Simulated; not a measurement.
Reaction (substitution at a C–Sb bond): `[CH3][SbH][SiH3]` + `[SiH3]OBS` → `CSBO[SiH3]` + `[SiH3][SbH2]`

Program: an electronic-structure code. Geometries: PBE0-D4/def2-TZVP. ΔE: electronic, gas phase. CCSD(T)/CBS adds triple-zeta CCSD(T) − MP2 to the extrapolated MP2 energy (def2 sets, frozen cores). DFT in def2-TZVPP. B3LYP here is the variant with VWN-RPA as its local correlation; programs differ in this. def2 core potentials past Kr. For Sb outer-core shells are correlated without core-valence functions, which leaves a few kJ/mol of doubt a bond. Each species was taken in one conformer, which may not be the lowest.

```tsv
level	ΔE (eV)
BHLYP-D4	0.23
B3LYP	0.21
CAM-B3LYP	0.20
SCS-MP2/def2-TZVPP	0.27
```

(1) What does CCSD(T)/CBS give? (Best estimate.)

Largest T1 diagnostic among the species: 0.014.

## Answers

(1) The program gave: +0.28 eV. The listed levels differ from it by -0.05, -0.07, -0.08, -0.01 eV.

At CCSD(T), def2-SVP lies −0.10 eV from the extrapolated value and def2-TZVPP −0.02 eV. Leaving LDA and LC-ωPBE aside and taking each functional with its dispersion term where it has one, the values, not all of them listed here, spread over 0.06 eV, from B97M-V to B2PLYP. LDA lies −0.04 eV from PBE without D4.

CCSD(T)/CBS has its own doubt, a few kJ/mol and more with outer-core shells, so smaller differences from it don't rank the levels.

Wall-clock times of runs on species here (7 to 12 atoms): LC-wPBE/def2-TZVPP single point (3 runs), 1.9 to 2.9 s each; BHLYP-D4/def2-TZVPP single point (4 runs), 2 to 3.7 s each; PBE0-D4/def2-TZVP relaxation (4 runs), 16 to 35 s each; PBE0-D4/def2-TZVP vibrational analysis (4 runs), 87 s to 2.8 min each. They ran on 2 to 4 threads of Arm Neoverse V1 or Arm Neoverse V2 (where recorded). Some hosts were shared, and the program was a development build.
